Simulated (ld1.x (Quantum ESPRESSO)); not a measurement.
**Logarithmic derivatives: Zn, PAW**

| Quantity | Value |
| --- | --- |
| Element | Zn |
| Generator | ld1.x (Quantum ESPRESSO) 7.5 |
| Type | PAW |
| Functional | LDA (PZ) |
| Relativity | non-relativistic |
| Frozen core | [Ne] |
| Valence charge | 20 |
| Reference configuration | 3s2 3p6 3d10 4s2 4p0 |
| Partial waves | 3s (bound): rcut 1.20, rcutus 1.40 bohr; 4s (bound): rcut 1.20, rcutus 1.40 bohr; 3p (bound): rcut 1.10, rcutus 1.50 bohr; 4p (bound, empty): rcut 1.10, rcutus 1.50 bohr; 3d (bound): rcut 1.35, rcutus 1.55 bohr; 3d channel at 0.05 Ry: rcut 1.35, rcutus 1.55 bohr |
| Local potential | all-electron potential smoothed inside 1.15 bohr (lloc = -1) |
| Core correction | Bessel-smoothed model core, default radius (core density twice the valence density) |
| Augmentation charge | BESSEL, radius 0.80 bohr |

The phase is arctan(r·u′/u) with u = r·R(r), unwrapped; energies in Ry, scanned from -11 to 5 Ry. A pole is an energy at which the radial function vanishes at the test radius. The pseudo phase is shifted by a multiple of π to meet the all-electron one at the reference energy, and phase errors are pseudo minus all-electron; the curves can meet again beyond the range given. Levels narrower than the energy grid can be missing from the lists of poles.

Problem. For each channel, where are the poles, and over which energies does the pseudopotential scatter like the atom?

Solution.

```tsv
channel	radius (bohr)	reference energy (Ry)	poles, all-electron	poles, pseudo	unbroken range about the reference energy with phases within 0.05 rad	phase error 1 Ry above the reference energy (rad)
s	1.70	-0.45	-9.05	-9.05	the whole range	+0.001
p	1.70	-0.09	-5.88	-5.88, 4.03	-6.2 to 1.0	-0.031
d	1.70	-0.80	-0.31	-0.31	the whole range	+0.000
```

The ghost test of this file was not conclusive. Its overlap operator is not positive definite in a basis up to 400 Ry (lowest eigenvalue s -0.08, p -0.16), so the file is unfit for use: the generalised eigenproblem breaks down once the basis is large enough, and its test numbers describe a broken file.

Phases in the p channel:

| E (Ry) | all-electron | pseudo |
| --- | --- | --- |
| -11.00 | 1.379 | 1.369 |
| -10.52 | 1.373 | 1.363 |
| -10.04 | 1.367 | 1.357 |
| -9.56 | 1.360 | 1.349 |
| -9.08 | 1.351 | 1.340 |
| -8.60 | 1.341 | 1.329 |
| -8.12 | 1.327 | 1.315 |
| -7.64 | 1.308 | 1.295 |
| -7.16 | 1.276 | 1.262 |
| -6.68 | 1.196 | 1.178 |
| -6.20 | -0.016 | -0.063 |
| -5.72 | -1.655 | -1.660 |
| -5.24 | -1.745 | -1.754 |
| -4.76 | -1.784 | -1.793 |
| -4.28 | -1.810 | -1.820 |
| -3.80 | -1.833 | -1.843 |
| -3.32 | -1.856 | -1.866 |
| -2.84 | -1.881 | -1.891 |
| -2.36 | -1.909 | -1.918 |
| -1.88 | -1.942 | -1.949 |
| -1.40 | -1.982 | -1.988 |
| -0.92 | -2.034 | -2.037 |
| -0.44 | -2.101 | -2.102 |
| 0.04 | -2.194 | -2.194 |
| 0.52 | -2.329 | -2.336 |
| 1.00 | -2.533 | -2.574 |
| 1.48 | -2.843 | -2.996 |
| 1.96 | -3.262 | -3.597 |
| 2.44 | -3.679 | -4.093 |
| 2.92 | -3.988 | -4.385 |
| 3.40 | -4.191 | -4.561 |
| 3.88 | -4.325 | -4.681 |
| 4.36 | -4.418 | -4.774 |
| 4.84 | -4.485 | -4.856 |

Run time: the run behind this needed 3.6 s on one thread (processor not recorded).
